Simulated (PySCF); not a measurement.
A homologous series of growing length: n-germane amino/formyl. Gas-phase values, no solvent. One relaxed conformer stands for each flexible species; it need not be the lowest. Strings in code marks are SMILES.

All values below come from PBE-D3(BJ)/def2-TZVP // PBE0-D4/def2-SVP (PySCF 2.14.0). Excitations are Tamm–Dancoff values on a coarser integration grid. The basis has no diffuse functions, so Rydberg states are missing or too high.

| n | species | T1 excitation (TDA) (eV) |
|---|---|---|
| 2 | `[NH2][GeH2][GeH2][CH]=O` | 2.52 |
| 3 | `[NH2][GeH2][GeH2][GeH2][CH]=O` | 2.52 |
| 4 | `[NH2][GeH2][GeH2][GeH2][GeH2][CH]=O` | 2.44 |
| 5 | `[GeH2]([GeH2][NH2])[GeH2][GeH2][GeH2][CH]=O` | 2.45 |
| 6 | `[GeH2]([GeH2][GeH2][GeH2][GeH2][NH2])[GeH2][CH]=O` | 2.44 |

Fit the T1 excitation (TDA) to a + b/n by least squares and give the limit that this form implies for the infinite chain. Does the form suit the data?

a = 2.39 eV and b = 0.27 eV, with a largest residual of 0.03 eV. The form suits the data poorly: the values don't fall smoothly as 1/n but drop once, between n = 3 and n = 4, and then stay at 2.44 to 2.45 eV. The fitted limit a lies below this plateau and shouldn't be taken as the long chain's value. With one conformer per length, part of the drop may also come from a change of conformation.
